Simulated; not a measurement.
An input meant for In5P4Cl3, a halide-capped cluster cut from zinc blende InP (3 Cl on the cations) (charge 0, singlet).

```yaml
crystal:
  periodic: [false, false, false]
  atoms:
    - {symbol: In, position_ang: [0.929548, -1.980104, 0.504207]}
    - {symbol: In, position_ang: [0.477120, 0.483546, -2.161446]}
    - {symbol: In, position_ang: [-2.143210, 0.289161, 0.578450]}
    - {symbol: In, position_ang: [0.498434, 0.261469, 2.816822]}
    - {symbol: In, position_ang: [0.353894, 2.624693, 0.305929]}
    - {symbol: P, position_ang: [-1.026469, -1.285738, -1.027376]}
    - {symbol: P, position_ang: [1.912931, -1.635257, 2.787734]}
    - {symbol: P, position_ang: [1.475759, 2.751286, -1.775130]}
    - {symbol: P, position_ang: [-1.153811, 2.078972, 2.256788]}
    - {symbol: Cl, position_ang: [2.155599, -3.571791, -0.781315]}
    - {symbol: Cl, position_ang: [1.025202, -0.386468, -4.308940]}
    - {symbol: Cl, position_ang: [-4.504997, 0.370242, 0.804286]}
basis:
  gaussian: {orbitals: def2-mTZVPP}
total_charge: 3
magnetization: {spin_polarized: true, initial_magnetization: 1}
hamiltonian: {xc: {name: wB97X-V}}
scf: {omitted_lower_state_checks: [starts]}
output: {forces: true}
```

```sh
$ dft run in.yaml --threads 2 --pin off --events-out ev --progress --plain --max-ram 22528MiB --backend cuda --devices 0, --max-vram 18GiB
```

Output, abridged:

```
Functional definition: wB97X-V
3910 factors; integrals over basis functions are off by at most 2.3e-4 eV
980 factors; integrals over basis functions are off by at most 1.0e-5 eV
mean field evaluation 1: about -100535.8319 eV, gradient 4.5e1 eV
mean field evaluation 2: about -100345.9941 eV, gradient 1.4e2 eV
mean field evaluation 4: about -100551.1129 eV, gradient 7.6e0 eV
mean field evaluation 8: about -100551.8918 eV, gradient 8.3e-1 eV
mean field evaluation 16: about -100552.2542 eV, gradient 1.0e0 eV
mean field evaluation 32: about -100553.0340 eV, gradient 6.7e-6 eV
mean field -100553.03397907 eV, -3695.2558414363 hartree, gradient 6.7e-6 eV, S^2 1.774085; 0 other end points of the search recorded, 0 dependent functions left out
reference -100553.03397574 eV, -3695.2558413140 hartree; 107, 106 occupied and 262, 263 virtual orbitals, 3910 factors
Total energy: -100553.03397574 eV, -3695.2558413140 hartree
Atom 0 at     0.929548    -1.980104     0.504207 Å, force     1.007133    -2.561219    -1.537676 eV/Å
Atom 1 at     0.477120     0.483546    -2.161446 Å, force     0.322307    -1.364319    -2.954803 eV/Å
Atom 2 at    -2.143210     0.289161     0.578450 Å, force    -3.131267     0.041324     0.325196 eV/Å
Atom 3 at     0.498434     0.261469     2.816822 Å, force    -0.646581     1.194068     0.744567 eV/Å
Atom 4 at     0.353894     2.624693     0.305929 Å, force    -0.550026     0.771121     1.217927 eV/Å
Atom 5 at    -1.026469    -1.285738    -1.027376 Å, force     0.810344     1.064787     0.884174 eV/Å
Atom 6 at     1.912931    -1.635257     2.787734 Å, force     0.439269    -0.485339     0.261296 eV/Å
Atom 7 at     1.475759     2.751286    -1.775130 Å, force     0.424229     0.283192    -0.457226 eV/Å
Atom 8 at    -1.153811     2.078972     2.256788 Å, force     0.796870    -0.687055    -0.687683 eV/Å
Atom 9 at     2.155599    -3.571791    -0.781315 Å, force    -0.798330     1.195036     0.826095 eV/Å
Atom 10 at     1.025202    -0.386468    -4.308940 Å, force    -0.371064     0.594522     1.534485 eV/Å
Atom 11 at    -4.504997     0.370242     0.804286 Å, force     1.697116    -0.046119    -0.156352 eV/Å
Dipole moment:     0.605130     1.437023     1.749197 e Å
Checks for a lower state left out: starts
```

In this input the charge is far from what the species holds (3 typed, 0 meant). The calculation finished and met its thresholds. The result belongs to that input, not to the species as meant.

In the def2 sets In takes a core potential; there is no spin–orbit coupling. The charge 3 doublet is spin-contaminated (final ⟨S²⟩ up to 1.77, 0.75 for a pure state).

The calculation behind this (12 atoms in its input) took 39 s on one NVIDIA H100 GPU, with 2 threads of AMD EPYC 7R13. The host and GPU were shared, so the time is rough. The program was a development build.
